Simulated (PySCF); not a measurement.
From one molecule to another.

First species: C₄H₈O₂Si.
Atom-mapped SMILES: `[CH2:1]=[CH:2][O:3][Si@H:4]([CH3:5])[CH:6]=[O:7]` (hydrogens: H8, H9 on C1; H10 on C2; H11 on Si4; H12, H13, H14 on C5; H15 on C6)

Second species: C5H9FSi.
SMILES: `FCC1=C(C[SiH3])C1`

Levels: PBE0/def2-SVPD for dipole moment, HOMO energy, LUMO energy, HOMO–LUMO gap, static isotropic polarisability and electronic spatial extent ⟨r²⟩ about the centre of nuclear charge; TDDFT PBE0/def2-SVPD for lowest singlet excitation; TDA PBE0/def2-SVPD for lowest triplet excitation (Tamm–Dancoff); GFN2-xTB for rotational constant A and rotational constant C. Geometries: GFN2-xTB. Each structure is a single optimised conformer of the isolated species, non-relativistic unless stated. Electronic properties by PySCF.

Dipoles, sizes and rotational constants follow the conformer. The torsions of the flexible species, by atom-mapped SMILES:
- `[CH2:1]=[CH:2][O:3][Si@H:4]([CH3:5])[CH:6]=[O:7]`: C1–C2–O3–Si4 2°, C2–O3–Si4–C5 175°, O3–Si4–C6–O7 -158°
- `[F:1][CH2:2][C:3]1=[C:4]([CH2:5][SiH3:6])[CH2:7]1`: F1–C2–C3–C4 -107°, C3–C4–C5–Si6 104°

Task: Which has the higher S1 energy?

Result: The second: 5.79 eV against 3.08 eV, a difference of 2.71 eV.

Task: Which has the higher rotational constant A?

Result: The second: 3.953 GHz against 2.679 GHz, a difference of 1.274 GHz.

Task: Which of the two has the higher dipole moment, and by how much?

Result: The second: 2.51 D against 2.38 D, a difference of 0.13 D.

Task: Which of the two has the higher T1 energy, and by how much?

Result: The second: 3.85 eV against 2.36 eV, a difference of 1.49 eV.

Task: Which has the higher static isotropic polarisability?

Result: The second: 88.8 au against 80.2 au, a difference of 8.6 au.

Task: Which has the higher LUMO energy?

Result: The second: -0.34 eV against -1.71 eV, a difference of 1.37 eV.

Task: Which of the two has the higher ⟨r²⟩, and by how much?

Result: The second: 1329 bohr² against 1078 bohr², a difference of 251 bohr².

Task: Which has the higher rotational constant C?

Result: The first: 1.105 GHz against 0.882 GHz, a difference of 0.223 GHz.

On the first: In atomic units the dipole is 0.94 e·bohr (1 au = 2.5417 D). The vertical singlet–triplet gap S1 − T1 is 0.72 eV (TDDFT singlet less Tamm–Dancoff triplet; S1: HOMO→LUMO, weight 0.88; T1: HOMO→LUMO, weight 0.85).

On the second: The polarisability is 13.16 Å³ as a volume (1 au = 0.148185 Å³), or 1.43 au for each of the 62 electrons.

Cost: of two timed runs behind this (TDDFT PBE0/def2-SVPD; inputs of 15 to 16 atoms), the shorter took 68 s of wall time and the longer 74 s, on one thread of Arm Neoverse N1. The hosts were shared, so the times are rough.
